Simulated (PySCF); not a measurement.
Isomers of C8H14O2, from PBE0-D3(BJ)/def2-SVP geometry optimisation, gas phase in PySCF. One conformer each, no zero-point energy, no frequencies.

Task: Which is lowest in electronic energy at this level?
A. `[CH3:1][CH2:2]/[C:3]([CH3:4])=[C:5](/[CH3:6])[O:7][C:8]([CH3:9])=[O:10]` with C1–C2–C3–C4 75°, C3–C5–O7–C8 99°, C5–O7–C8–C9 180°: A = 1762, B = 1007, C = 768.0 MHz, dipole 1.48 D
B. `[CH3:1][C@@H:2]1[CH2:3][CH2:4][CH2:5][CH2:6][C@@H:7]1[O:8][CH:9]=[O:10]` with C6–C7–O8–C9 86°, C7–O8–C9–O10 0°, C1–C2–C3–C4 180°, C2–C3–C4–C5 55°, C3–C4–C5–C6 -55°, C4–C5–C6–C7 54°: A = 1902, B = 1111, C = 823.3 MHz, dipole 2.06 D
C. `[CH3:1][C:2](=[O:3])[O:4][CH:5]1[CH2:6][CH2:7][CH2:8][CH2:9][CH2:10]1` with C1–C2–O4–C5 180°, C2–O4–C5–C6 -154°, O4–C5–C6–C7 -177°, C5–C6–C7–C8 55°, C6–C7–C8–C9 -55°, C7–C8–C9–C10 55°: A = 3095, B = 727.8, C = 654.0 MHz, dipole 1.88 D

Result: C. That is `CC(=O)OC1CCCCC1`, 5.6 kcal/mol below the next.

| SMILES | mapped SMILES | E (Eh) | relative (kcal/mol) | relative (kJ/mol) | dipole (D) |
| --- | --- | --- | --- | --- | --- |
| CC(=O)OC1CCCCC1 | [CH3:1][C:2](=[O:3])[O:4][CH:5]1[CH2:6][CH2:7][CH2:8][CH2:9][CH2:10]1 | -462.91452 | 0.0 | 0.0 | 1.88 |
| C[C@@H]1CCCC[C@@H]1OC=O | [CH3:1][C@@H:2]1[CH2:3][CH2:4][CH2:5][CH2:6][C@@H:7]1[O:8][CH:9]=[O:10] | -462.90563 | 5.6 | 23.3 | 2.06 |
| CC/C(C)=C(/C)OC(C)=O | [CH3:1][CH2:2]/[C:3]([CH3:4])=[C:5](/[CH3:6])[O:7][C:8]([CH3:9])=[O:10] | -462.87668 | 23.7 | 99.3 | 1.48 |

As drawn, the highest has a C=C bond outside aromatic rings, which the lowest lacks.

Timing: 3 timed runs behind this (PBE0-D3(BJ)/def2-SVP geometry optimisation; inputs of 24 atoms) needed 99 s to 7.4 min of wall time each, on one thread (processor not recorded).
